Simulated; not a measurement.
Geometry optimisation, DFT PBE-D3(BJ), scalar-relativistic, plane waves, PAW.

The input (input.yaml):

```yaml
crystal:
  lattice:
    - [7.67918, 0.0, 0.0]
    - [0.0, 15.358359, 0.0]
    - [0.0, 0.0, 17.2555]
  atoms:
    - { symbol: H, position: [0.409392, 0.0, 0.0579525] }
    - { symbol: H, position: [0.090608, 0.0, 0.0579525] }
    - { symbol: H, position: [0.909392, 0.0, 0.0579525] }
    - { symbol: H, position: [0.590608, 0.0, 0.0579525] }
    - { symbol: H, position: [0.409392, 0.25, 0.0579525] }
    - { symbol: H, position: [0.090608, 0.25, 0.0579525] }
    - { symbol: H, position: [0.909392, 0.25, 0.0579525] }
    - { symbol: H, position: [0.590608, 0.25, 0.0579525] }
    - { symbol: H, position: [0.409392, 0.5, 0.0579525] }
    - { symbol: H, position: [0.090608, 0.5, 0.0579525] }
    - { symbol: H, position: [0.909392, 0.5, 0.0579525] }
    - { symbol: H, position: [0.590608, 0.5, 0.0579525] }
    - { symbol: H, position: [0.409392, 0.75, 0.0579525] }
    - { symbol: H, position: [0.090608, 0.75, 0.0579525] }
    - { symbol: H, position: [0.909392, 0.75, 0.0579525] }
    - { symbol: H, position: [0.590608, 0.75, 0.0579525] }
    - { symbol: Si, position: [0.25, 0.0, 0.1081105] }
    - { symbol: Si, position: [0.75, 0.0, 0.1081105] }
    - { symbol: Si, position: [0.25, 0.25, 0.1081105] }
    - { symbol: Si, position: [0.75, 0.25, 0.1081105] }
    - { symbol: Si, position: [0.25, 0.5, 0.1081105] }
    - { symbol: Si, position: [0.75, 0.5, 0.1081105] }
    - { symbol: Si, position: [0.25, 0.75, 0.1081105] }
    - { symbol: Si, position: [0.75, 0.75, 0.1081105] }
    - { symbol: Si, position: [0.25, 0.125, 0.186781] }
    - { symbol: Si, position: [0.75, 0.125, 0.186781] }
    - { symbol: Si, position: [0.25, 0.375, 0.186781] }
    - { symbol: Si, position: [0.75, 0.375, 0.186781] }
    - { symbol: Si, position: [0.25, 0.625, 0.186781] }
    - { symbol: Si, position: [0.75, 0.625, 0.186781] }
    - { symbol: Si, position: [0.25, 0.875, 0.186781] }
    - { symbol: Si, position: [0.75, 0.875, 0.186781] }
    - { symbol: Si, position: [0.0, 0.125, 0.2654516] }
    - { symbol: Si, position: [0.5, 0.125, 0.2654516] }
    - { symbol: Si, position: [0.0, 0.375, 0.2654516] }
    - { symbol: Si, position: [0.5, 0.375, 0.2654516] }
    - { symbol: Si, position: [0.0, 0.625, 0.2654516] }
    - { symbol: Si, position: [0.5, 0.625, 0.2654516] }
    - { symbol: Si, position: [0.0, 0.875, 0.2654516] }
    - { symbol: Si, position: [0.5, 0.875, 0.2654516] }
    - { symbol: Si, position: [0.0, 0.0, 0.3441222] }
    - { symbol: Si, position: [0.5, 0.0, 0.3441222] }
    - { symbol: Si, position: [0.0, 0.25, 0.3441222] }
    - { symbol: Si, position: [0.5, 0.25, 0.3441222] }
    - { symbol: Si, position: [0.0, 0.5, 0.3441222] }
    - { symbol: Si, position: [0.5, 0.5, 0.3441222] }
    - { symbol: Si, position: [0.0, 0.75, 0.3441222] }
    - { symbol: Si, position: [0.5, 0.75, 0.3441222] }
    - { symbol: Si, position: [0.25, 0.0484534, 0.4204746] }
    - { symbol: Si, position: [0.75, 0.0484534, 0.4204746] }
    - { symbol: Si, position: [0.25, 0.2015466, 0.3996117] }
    - { symbol: Si, position: [0.75, 0.2015466, 0.3996117] }
    - { symbol: Si, position: [0.25, 0.5484534, 0.4204746] }
    - { symbol: Si, position: [0.75, 0.5484534, 0.4204746] }
    - { symbol: Si, position: [0.25, 0.7015466, 0.3996117] }
    - { symbol: Si, position: [0.75, 0.7015466, 0.3996117] }
    - { symbol: Cl, position: [0.0837677, 0.3075223, 0.555504] }
    - { symbol: Cl, position: [0.1415557, 0.4344985, 0.5584017] }
basis:
  ecutwfc: 420.0
kpoints:
  mp_grid: { grid: [2, 1, 1] }
hamiltonian:
  xc: pbe
  dispersion: d3bj
  pseudopotentials: { kind: paw, paw: { folder: soft_1 } }
scf:
  occupations: { method: gaussian, width: 0.05 }
  lower_state_search: "off"
relax:
  f_tol: 0.03
  max_steps: 60
  adjacent_minimum: "off"
  constraints:
    - { sites: [0, 1, 2, 3, 4, 5, 6, 7, 8, 9, 10, 11, 12, 13, 14, 15, 16, 17, 18, 19, 20, 21, 22, 23] }
```

Launched with:

```bash
$ dft run input.yaml --threads 4 --pin off --max-ram 10240MiB --backend cpu --events-out ev --progress --plain --runs-dir out
```

Task: Where does it end, and by what steps?

Result: The forces met the threshold. Limits of this set-up: coarse k mesh, thin slab, slab without dipole correction, a typed lattice constant that wasn't relaxed here. After 17 steps the energy has fallen by 6.263 eV; Cl57 moved furthest, 1.78 Å. Parted: Cl57–Cl58 (2.00 → 4.02 Å). Joined: Si51–Cl57 (3.39 → 2.09 Å), Si53–Cl58 (3.07 → 2.09 Å).

| step | energy less start (eV) | largest force component (eV/Å) | accepted |
| --- | --- | --- | --- |
| 0 | 0.0000 | 1.949 | yes |
| 1 | -1.2152 | 1.650 | yes |
| 2 | -1.8419 | 1.470 | yes |
| 3 | -2.4694 | 1.691 | yes |
| 4 | -3.0473 | 1.258 | yes |
| 5 | -3.5745 | 1.881 | yes |
| 6 | -4.1870 | 1.163 | yes |
| 7 | -4.8115 | 1.414 | yes |
| 8 | -5.4019 | 0.949 | yes |
| 9 | -5.6638 | 1.044 | yes |
| 10 | -5.8189 | 0.675 | yes |
| 11 | -5.9750 | 0.435 | yes |
| 12 | -6.1371 | 0.389 | yes |
| 13 | -6.2331 | 0.195 | yes |
| 14 | -6.2457 | 0.180 | yes |
| 15 | -6.2601 | 0.084 | yes |
| 16 | -6.2626 | 0.044 | yes |
| 17 | -6.2631 | 0.025 | yes |

```xyz
58
Lattice="7.6792 0.0000 0.0000 0.0000 15.3584 0.0000 0.0000 0.0000 17.2555" Properties=species:S:1:pos:R:3
H 3.144 0.000 1.000
H 0.696 0.000 1.000
H 6.983 0.000 1.000
H 4.535 0.000 1.000
H 3.144 3.840 1.000
H 0.696 3.840 1.000
H 6.983 3.840 1.000
H 4.535 3.840 1.000
H 3.144 7.679 1.000
H 0.696 7.679 1.000
H 6.983 7.679 1.000
H 4.535 7.679 1.000
H 3.144 11.519 1.000
H 0.696 11.519 1.000
H 6.983 11.519 1.000
H 4.535 11.519 1.000
Si 1.920 0.000 1.866
Si 5.759 0.000 1.866
Si 1.920 3.840 1.866
Si 5.759 3.840 1.866
Si 1.920 7.679 1.866
Si 5.759 7.679 1.866
Si 1.920 11.519 1.866
Si 5.759 11.519 1.866
Si 1.920 1.921 3.152
Si 5.759 1.922 3.187
Si 1.920 5.765 3.272
Si 5.759 5.754 3.247
Si 1.920 9.606 3.153
Si 5.760 9.594 3.165
Si 1.920 13.445 3.267
Si 5.759 13.427 3.246
Si 0.024 1.902 4.465
Si 3.815 1.902 4.466
Si -0.018 5.785 4.651
Si 3.857 5.785 4.651
Si 0.012 9.553 4.473
Si 3.828 9.553 4.472
Si -0.013 13.452 4.643
Si 3.852 13.452 4.643
Si -0.139 0.062 5.937
Si 3.978 0.062 5.938
Si 0.014 3.782 5.901
Si 3.826 3.783 5.901
Si -0.098 7.755 5.956
Si 3.937 7.756 5.955
Si 0.034 11.460 5.919
Si 3.805 11.460 5.918
Si 1.920 0.753 6.620
Si 5.760 0.573 7.455
Si 1.920 3.079 7.050
Si 5.759 2.778 6.641
Si 1.920 8.278 7.049
Si 5.758 8.226 7.404
Si 1.920 10.674 6.980
Si 5.759 10.468 6.723
Cl 1.920 3.591 9.072
Cl 1.923 7.606 9.027
```

Whether the end is a true minimum wasn't checked by a vibrational analysis.

The run took 3.3 min on 4 threads of Arm Neoverse V1, on a shared host, peak memory 3.3 GiB.
